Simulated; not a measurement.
The fermium ion Fm8+ is in [Rn] 5f(5/2: 6, 7/2: 0). All-electron calculation, Dirac Kohn-Sham, relativistic LDA (MacDonald-Vosko exchange, VWN5 correlation), spin-unpolarised, spherical densities, finite nucleus; Fermi nuclear charge, rms radius of each element as measured or else 0.836 A^(1/3) + 0.57 fm. Program: a radial shooting solver on a logarithmic mesh with Libxc functionals. Sub-shells are occupied by j as written (lower j first in brackets). One electron is removed from 5f5/2, 6p1/2, 6p3/2, 6s1/2 in turn, with full relaxation. Which removal costs least, and what does each cost?

Answer. 6p3/2 135.97 eV; 5f5/2 141.58 eV; 6p1/2 158.31 eV; 6s1/2 185.35 eV. The 6p3/2 electron leaves first.

Run times: 5 timed runs behind this took 0.23 to 0.24 s of wall time each (median 0.24 s), on one thread (processor not recorded).
